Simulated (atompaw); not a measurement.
## Scattering properties, PAW (atompaw) potential for As

* Element: As
* Generator: atompaw 4.2.0.5
* Type: PAW
* Functional: PBEsol
* Relativity: scalar-relativistic
* Frozen core: [Ne]
* Valence charge: 23
* Reference configuration: 3s2 3p6 3d10 4s2 4p2.5 (charge +0.5)
* Partial waves: 3s (bound): rc 0.75 bohr; 4s (bound): rc 1.25 bohr; 3p (bound): rc 0.70 bohr; 4p (bound): rc 1.25 bohr; 3d (bound): rc 1.20 bohr; 3d channel at -2.65 Ry: rc 1.25 bohr
* Local potential: bessel scheme, radius 0.95 bohr
* Core correction: smooth core density matched at 0.95 bohr
* Augmentation charge: sinc compensation charge, radius 0.90 bohr; PAW radius 1.25 bohr; waves and projectors: custom rrkj gramschmidtortho

The phase is arctan(r·u′/u) with u = r·R(r), unwrapped; energies in Ry, scanned from -16 to 5 Ry. A pole is an energy at which the radial function vanishes at the test radius. The pseudo phase is shifted by a multiple of π to meet the all-electron one at the reference energy, and phase errors are pseudo minus all-electron; the curves can meet again beyond the range given. Levels narrower than the energy grid can be missing from the lists of poles.

| channel | radius (bohr) | reference energy (Ry) | poles, all-electron | poles, pseudo | unbroken range about the reference energy with phases within 0.05 rad | phase error 1 Ry above the reference energy (rad) |
| --- | --- | --- | --- | --- | --- | --- |
| s | 1.26 | -1.38 | -13.86 | -13.86 | the whole range | +0.001 |
| p | 1.26 | -0.67 | -9.54 | -9.54 | below 3.5 | -0.001 |
| d | 1.26 | -3.33 | -2.36 | -2.36 | below 4.2 | +0.000 |

Phases in the s channel:

```csv
E (Ry),all-electron,pseudo
-16.00,1.215,1.217
-15.04,0.862,0.866
-14.08,-1.488,-1.488
-13.12,-1.685,-1.684
-12.16,-1.742,-1.741
-11.20,-1.775,-1.774
-10.24,-1.801,-1.800
-9.28,-1.825,-1.824
-8.32,-1.849,-1.848
-7.36,-1.876,-1.875
-6.40,-1.907,-1.906
-5.44,-1.944,-1.943
-4.48,-1.990,-1.990
-3.52,-2.051,-2.051
-2.56,-2.134,-2.134
-1.60,-2.254,-2.254
-0.64,-2.437,-2.437
0.32,-2.727,-2.724
1.28,-3.148,-3.140
2.24,-3.607,-3.591
3.20,-3.954,-3.937
4.16,-4.177,-4.160
```

Time and hardware: the atompaw run behind this took 2.6 s on one thread (processor not recorded).
